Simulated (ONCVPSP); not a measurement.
## Building the ONCV potential for tin (Sn) (PBE, scalar-relativistic).

ONCVPSP 4.0.1 was run on this input:

```
# ATOM AND REFERENCE CONFIGURATION
# atsym  z   nc   nv     iexc    psfile
  Sn 50.00    9    1        4      upf
#
#   n    l    f
    1    0    2.00
    2    0    2.00
    2    1    6.00
    3    0    2.00
    3    1    6.00
    3    2   10.00
    4    0    2.00
    4    1    6.00
    4    2   10.00
    5    0    2.00
#
# PSEUDOPOTENTIAL AND OPTIMIZATION
# lmax
    1
#
#   l,   rc,      ep,       ncon, nbas, qcut
    0    1.50    0.00    4    8    3.60
    1    1.20    0.26    4    8    5.90
#
# LOCAL POTENTIAL
# lloc, lpopt,  rc(5),   dvloc0
    4    1    0.85    1.00
#
# VANDERBILT-KLEINMAN-BYLANDER PROJECTORs
# l, nproj, debl
    0    1    3.00
    1    2    2.90
#
# MODEL CORE CHARGE
# icmod, fcfact, rcfact
    0    0.00    0.00
#
# LOG DERIVATIVE ANALYSIS
# epsh1, epsh2, depsh
   -2.00    5.00    0.02
#
# OUTPUT GRID
# rlmax, drl
    6.00    0.01
#
# TEST CONFIGURATIONS
# ncnf
    4
# nvcnf
#   n    l    f
    2
    5    0    2.00
    5    1    2.00
#
    2
    5    0    2.00
    5    1    1.00
#
    1
    5    0    1.00
#
    2
    5    0    1.00
    5    1    3.00
#
```

Command:

```bash
oncvpsp.x < Sn.dat > Sn.out
```

The program printed (shortened: citation, most of the input echo, consistency checks and plot data are left out):

```
ONCVPSP  (Optimized Norm-Conservinng Vanderbilt PSeudopotential)
scalar-relativistic version 4.0.1

#   n    l    f        energy (Ha)
    1    0    2.00    -1.0669040E+03
    2    0    2.00    -1.6161072E+02
    2    1    6.00    -1.4514178E+02
    3    0    2.00    -3.1705833E+01
    3    1    6.00    -2.6324328E+01
    3    2   10.00    -1.8041404E+01
    4    0    2.00    -5.5633395E+00
    4    1    6.00    -3.9378037E+00
    4    2   10.00    -1.5878882E+00
    5    0    2.00    -9.5884427E-01

Reference configufation results
  iterations    22
  all-electron total energy (Ha)   -6.17643687D+03

Begin loop to  construct optimized pseudo wave functions
and semi-local pseudopoentials for all angular momenta

Calculating optimized projector #   1

 for l=   0

    Fraction of norm inside rc  0.143133
    Optimizing pswf for qcut=   3.59 a_B^-1,  ecut=   6.44 Ha

optimize: ERROR ps0norm > uunorm, code will stop
```

The run stopped because the continuity conditions at rc already need more norm inside rc than the all-electron wave has, so norm conservation cannot be met.

The run took about 0.22 s on one core of a shared server CPU.
